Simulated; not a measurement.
Fr+, 86 electrons, occupied as [Hg] 6p5 7s1 (not the ground configuration).

Calculated with a radial shooting solver on a logarithmic mesh with Libxc functionals: Dirac Kohn-Sham, PBEsol, spin-unpolarised, spherical densities, finite nucleus; open shells fill j = l - 1/2 first; Fermi nuclear charge, rms radius 5.6951 fm.

Energy parts (eV):
part                       energy
total                  -661552.99
kinetic                 787477.35
electron-nucleus      -1687517.15
Hartree                 250085.77
exchange-correlation    -11598.95

Orbitals (lengths in bohr, moments of r in powers of bohr; <r^-3> diverges for s and p1/2; r(max) is where P^2 peaks):
1s1/2: occ. 2; eigenvalue (eV) -101077.0; r(max) 0.008957; <r^2> 0.0003059; <r^4> 2.630e-07; small-component weight 1.12e-01
2s1/2: occ. 2; eigenvalue (eV) -18482.12; r(max) 0.05279; <r^2> 0.004548; <r^4> 0.00003668; small-component weight 2.61e-02
2p1/2: occ. 2; eigenvalue (eV) -17802.64; r(max) 0.03816; <r^2> 0.003166; <r^4> 0.00002127; small-component weight 2.62e-02
2p3/2: occ. 4; eigenvalue (eV) -14895.41; r(max) 0.04647; <r^2> 0.004338; <r^4> 0.00003696; <r^-3> 28860; small-component weight 2.26e-02
3s1/2: occ. 2; eigenvalue (eV) -4565.114; r(max) 0.1487; <r^2> 0.02941; <r^4> 0.001312; small-component weight 8.87e-03
3p1/2: occ. 2; eigenvalue (eV) -4253.822; r(max) 0.1380; <r^2> 0.02655; <r^4> 0.001123; small-component weight 8.83e-03
3p3/2: occ. 4; eigenvalue (eV) -3594.234; r(max) 0.1546; <r^2> 0.03277; <r^4> 0.001682; <r^-3> 6987; small-component weight 7.78e-03
3d3/2: occ. 4; eigenvalue (eV) -3086.038; r(max) 0.1195; <r^2> 0.02478; <r^4> 0.001082; <r^-3> 1236; small-component weight 7.67e-03
3d5/2: occ. 6; eigenvalue (eV) -2948.521; r(max) 0.1239; <r^2> 0.02645; <r^4> 0.001218; <r^-3> 980.5; small-component weight 7.40e-03
4s1/2: occ. 2; eigenvalue (eV) -1110.873; r(max) 0.3323; <r^2> 0.1386; <r^4> 0.02761; small-component weight 3.14e-03
4p1/2: occ. 2; eigenvalue (eV) -972.6544; r(max) 0.3288; <r^2> 0.1392; <r^4> 0.02855; small-component weight 3.04e-03
4p3/2: occ. 4; eigenvalue (eV) -805.6979; r(max) 0.3618; <r^2> 0.1685; <r^4> 0.04162; <r^-3> 1781; small-component weight 2.64e-03
4d3/2: occ. 4; eigenvalue (eV) -581.3178; r(max) 0.3509; <r^2> 0.1711; <r^4> 0.04560; <r^-3> 291.1; small-component weight 2.43e-03
4d5/2: occ. 6; eigenvalue (eV) -550.2448; r(max) 0.3607; <r^2> 0.1808; <r^4> 0.05080; <r^-3> 225.1; small-component weight 2.33e-03
4f5/2: occ. 6; eigenvalue (eV) -256.8138; r(max) 0.3120; <r^2> 0.1839; <r^4> 0.06265; <r^-3> 52.92; small-component weight 1.98e-03
4f7/2: occ. 8; eigenvalue (eV) -249.1930; r(max) 0.3164; <r^2> 0.1892; <r^4> 0.06619; <r^-3> 49.85; small-component weight 1.94e-03
5s1/2: occ. 2; eigenvalue (eV) -229.9399; r(max) 0.7050; <r^2> 0.6304; <r^4> 0.5628; small-component weight 9.34e-04
5p1/2: occ. 2; eigenvalue (eV) -179.0613; r(max) 0.7310; <r^2> 0.6999; <r^4> 0.7087; small-component weight 8.44e-04
5p3/2: occ. 4; eigenvalue (eV) -143.1870; r(max) 0.8044; <r^2> 0.8544; <r^4> 1.059; <r^-3> 379.7; small-component weight 7.11e-04
5d3/2: occ. 4; eigenvalue (eV) -69.5975; r(max) 0.8934; <r^2> 1.177; <r^4> 2.167; <r^-3> 47.63; small-component weight 5.25e-04
5d5/2: occ. 6; eigenvalue (eV) -64.6135; r(max) 0.9195; <r^2> 1.255; <r^4> 2.468; <r^-3> 36.21; small-component weight 4.96e-04
6s1/2: occ. 2; eigenvalue (eV) -37.1373; r(max) 1.575; <r^2> 3.404; <r^4> 16.89; small-component weight 1.98e-04
6p1/2: occ. 2; eigenvalue (eV) -24.1127; r(max) 1.759; <r^2> 4.506; <r^4> 30.72; small-component weight 1.49e-04
6p3/2: occ. 3; eigenvalue (eV) -19.1622; r(max) 1.972; <r^2> 5.742; <r^4> 50.22; <r^-3> 50.66; small-component weight 1.17e-04
7s1/2: occ. 1; eigenvalue (eV) -7.4367; r(max) 3.985; <r^2> 22.00; <r^4> 703.2; small-component weight 3.18e-05

The highest occupied level is 7s1/2 at -7.437 eV. Summed over all electrons, <r^2> = 79.51 bohr^2, which gives a Langevin (diamagnetic) susceptibility term of -63 x 10^-6 cm^3/mol. The density falls to 0.001 e/bohr^3 at r = 4.85 bohr. The electron density at the nucleus is 4.081e+06 e/bohr^3.

The run behind this needed 0.21 s of wall time on one thread (processor not recorded).
